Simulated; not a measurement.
Reactions of `N[SiH](O)CCl`.

Isolated molecules relaxed with PBE0-D4/def2-TZVP; ΔE leaves out vibrations. CBS: MP2 limit from def2 TZ/QZ plus the TZ coupled-cluster correction, frozen cores. This one scheme is used for every species. DFT in def2-TZVPP. For Br outer-core shells are correlated without core-valence functions, which leaves a few kJ/mol of doubt a bond. Scalar relativity is left out up to krypton. Each species was taken in one conformer, which may not be the lowest.

```json
{"reaction": "`N[SiH](O)CCl` + SiH₄ → `O[SiH]([SiH3])CCl` + NH₃", "CCSD(T)/CBS(def2) (eV)": "0.79"}
{"reaction": "`N[SiH](O)CCl` + `N[SiH2]S` → `N[SiH2]S[SiH](N)O` + `CCl`", "CCSD(T)/CBS(def2) (eV)": "-0.91"}
{"reaction": "`N[SiH](O)CCl` + HBr → `N[SiH](O)CBr` + HCl", "CCSD(T)/CBS(def2) (eV)": "?"}
{"reaction": "`N[SiH](O)CCl` + SiH₄ → `N[SiH]([SiH3])CCl` + H₂O", "CCSD(T)/CBS(def2) (eV)": "1.22"}
{"reaction": "`N[SiH](O)CCl` + NH₃ → `N[SiH](N)O` + `CCl`", "CCSD(T)/CBS(def2) (eV)": "-0.70"}
{"reaction": "`N[SiH](O)CCl` + H₂ → `O[SiH2]CCl` + NH₃", "CCSD(T)/CBS(def2) (eV)": "0.53"}
{"reaction": "`N[SiH](O)CCl` + H–F → `O[SiH](F)CCl` + NH₃", "CCSD(T)/CBS(def2) (eV)": "?"}
{"reaction": "`N[SiH](O)CCl` → `CCl` + `N[Si]O`", "CCSD(T)/CBS(def2) (eV)": "?"}
{"reaction": "`N[SiH](O)CCl` + H₂S → `O[SiH](S)CCl` + NH₃", "CCSD(T)/CBS(def2) (eV)": "0.01"}
{"reaction": "`N[SiH](O)CCl` + HCl → `N[SiH](Cl)CCl` + H₂O", "CCSD(T)/CBS(def2) (eV)": "-0.02"}
```

Q: Fill in the missing values. (An estimate is asked.)

A: The calculation gave: `N[SiH](O)CCl` + HBr → `N[SiH](O)CBr` + HCl: -0.08 eV; `N[SiH](O)CCl` + H–F → `O[SiH](F)CCl` + NH₃: -0.87 eV; `N[SiH](O)CCl` → `CCl` + `N[Si]O`: +1.42 eV.

Largest T1 diagnostic: 0.014, for `N[Si]O`.

Wall-clock times of runs on species here (2 to 14 atoms): PBE0-D4/def2-TZVPP single point (21 runs), 0.05 to 15 s each on 2 to 4 threads, plus one NVIDIA H100 GPU for one of the runs; PBE0-D4/def2-TZVP relaxation (21 runs), 0.15 s to 3 min each on 2 to 4 threads, plus one NVIDIA H100 GPU for 2 of the runs. They ran on various AMD EPYC and Arm Neoverse processors (where recorded). Some hosts and some GPUs were shared, so the times are rough. The program was a development build.
